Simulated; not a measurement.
Species: Ru4+. Configuration: [Kr] 4d4.

All-electron calculation, scalar-relativistic Kohn-Sham, BLYP, spin-unpolarised, spherical densities, finite nucleus; Fermi nuclear charge, rms radius 4.4809 fm. Program: a radial shooting solver on a logarithmic mesh with Libxc functionals.

Energy parts (hartree):
total: -4527.54236
kinetic: 4682.17859
electron-nucleus: -10845.00379
Hartree: 1767.57292
exchange-correlation: -132.29007

Orbitals (lengths in bohr, moments of r in powers of bohr):
[
 {"orbital": "1s", "occ.": "2", "eigenvalue (hartree)": "-808.2403", "<1/r>": "45.87"},
 {"orbital": "2s", "occ.": "2", "eigenvalue (hartree)": "-117.8785", "<1/r>": "10.37"},
 {"orbital": "2p", "occ.": "6", "eigenvalue (hartree)": "-105.7904", "<1/r>": "10.06"},
 {"orbital": "3s", "occ.": "2", "eigenvalue (hartree)": "-22.33331", "<1/r>": "3.595"},
 {"orbital": "3p", "occ.": "6", "eigenvalue (hartree)": "-18.36175", "<1/r>": "3.423"},
 {"orbital": "3d", "occ.": "10", "eigenvalue (hartree)": "-11.96951", "<1/r>": "3.196"},
 {"orbital": "4s", "occ.": "2", "eigenvalue (hartree)": "-4.66384", "<1/r>": "1.368"},
 {"orbital": "4p", "occ.": "6", "eigenvalue (hartree)": "-3.53568", "<1/r>": "1.233"},
 {"orbital": "4d", "occ.": "4", "eigenvalue (hartree)": "-1.90143", "<1/r>": "0.9576"}
]

The highest occupied level is 4d at -51.741 eV. The density falls to 0.001 e/bohr^3 at r = 3.02 bohr. The electron density at the nucleus is 1.125e+05 e/bohr^3 (large components only). Summed over all electrons, <r^2> = 22.73 bohr^2, which gives a Langevin (diamagnetic) susceptibility term of -18 x 10^-6 cm^3/mol. For comparison, the ionisation energy in NIST's Atomic Spectra Database is 59 eV (theoretical). In exact Kohn-Sham theory the highest level is minus the ionisation energy, but local and semilocal functionals leave it too shallow, through self-interaction and a potential that decays too fast; potentials with the right tail come closer.

Beside tabulated values, note that spin-unpolarised runs miss the spin-polarisation part of the exchange energy of open shells.

The calculation behind this took 0.13 s of wall time on one thread (processor not recorded).
